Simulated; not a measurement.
The numbers below are computed, except where a source is named.
Species: neutral flerovium. Configuration: [Rn] 5f14 6d10 7s2 7p2 (a chosen configuration; the ground configuration is not known). Code: a radial shooting solver on a logarithmic mesh with Libxc functionals. Model: Dirac Kohn-Sham, LDA (Slater exchange, Perdew-Wang correlation), spin-unpolarised, spherical densities, point nucleus; open shells fill j = l - 1/2 first.

Radial electron density D(r) = 4 pi r^2 rho(r):

| r (bohr) | D(r) (e/bohr) |
|---|---|
| 0.002706 | 181.2 |
| 0.003787 | 205.5 |
| 0.005257 | 213.8 |
| 0.007298 | 203.1 |
| 0.01021 | 181.9 |
| 0.01418 | 175.7 |
| 0.01968 | 200.6 |
| 0.02754 | 230.7 |
| 0.03823 | 216.5 |
| 0.05307 | 192.9 |
| 0.07426 | 226.6 |
| 0.1031 | 220.9 |
| 0.1431 | 166.7 |
| 0.2002 | 186.1 |
| 0.278 | 132.2 |
| 0.3859 | 77.82 |
| 0.54 | 74.89 |
| 0.7496 | 44.66 |
| 1.041 | 24.24 |
| 1.456 | 13.31 |
| 2.021 | 6.269 |
| 2.806 | 2.186 |
| 3.927 | 0.4897 |
| 5.451 | 0.06996 |
| 7.567 | 0.005083 |
| 10.59 | 0.0001200 |

D(r) has 5 maxima, at r = 0.00513, 0.0296, 0.0864, 0.205, 0.468 bohr, and minima at 0.0130, 0.0522, 0.149, 0.402 bohr, inside which lie 2.29, 10.48, 30.25, 63.77 electrons.

The calculation behind this needed 0.23 s (wall time) on one thread of AMD EPYC 7R43. The host was shared with other jobs, which can slow a run.
